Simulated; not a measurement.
The numbers below are computed, except where a source is named.
Pa I, configuration [Hg] 5f2 6p5 6d2 7s2 (not the ground configuration). Code: a radial shooting solver on a logarithmic mesh with Libxc functionals. Model: scalar-relativistic Kohn-Sham, PBE, spin-polarised, spherical densities, point nucleus; open shells are filled with parallel spins first (spin-orbit coupling, left out, can overturn this in heavy ions).

Unscreened Slater integrals over Kohn-Sham orbitals (cm^-1). They are taken over the spin-up orbitals.

integral,value
"F0(6d,6d)",66324
"F2(6d,6d)",34422
"F4(6d,6d)",22679
"F0(6d,5f)",81495
"F2(6d,5f)",28768
"F4(6d,5f)",15944
"G1(6d,5f)",20213
"G3(6d,5f)",14311
"G5(6d,5f)",10559
"F0(6d,7s)",56090
"G2(6d,7s)",21373
"F0(6d,6p)",79263
"F2(6d,6p)",35969
"G1(6d,6p)",37662
"G3(6d,6p)",23592
"F0(5f,5f)",131400
"F2(5f,5f)",63941
"F4(5f,5f)",41146
"F6(5f,5f)",29975
"F0(5f,7s)",63324
"G3(5f,7s)",5077.5
"F0(5f,6p)",115450
"F2(5f,6p)",54262
"G2(5f,6p)",40502
"G4(5f,6p)",29142
"F0(7s,7s)",50616
"F0(7s,6p)",62109
"G1(7s,6p)",6028.2
"F0(6p,6p)",107290
"F2(6p,6p)",58710

Derived for the open shells (J is the average intra-shell exchange parameter used in DFT+U). 5f: F4/F2 = 0.644, F6/F2 = 0.469, J = (286 F2 + 195 F4 + 250 F6)/6435 = 5253 cm^-1. 6p: J = F2/5 = 11740 cm^-1. 6d: Racah B = F2/49 - 5 F4/441 = 445.4 cm^-1, C = 35 F4/441 = 1800 cm^-1, C/B = 4.04, F4/F2 = 0.659, J = (F2 + F4)/14 = 4079 cm^-1.

Run time: the calculation behind this took 0.47 s of wall time on one thread (processor not recorded).
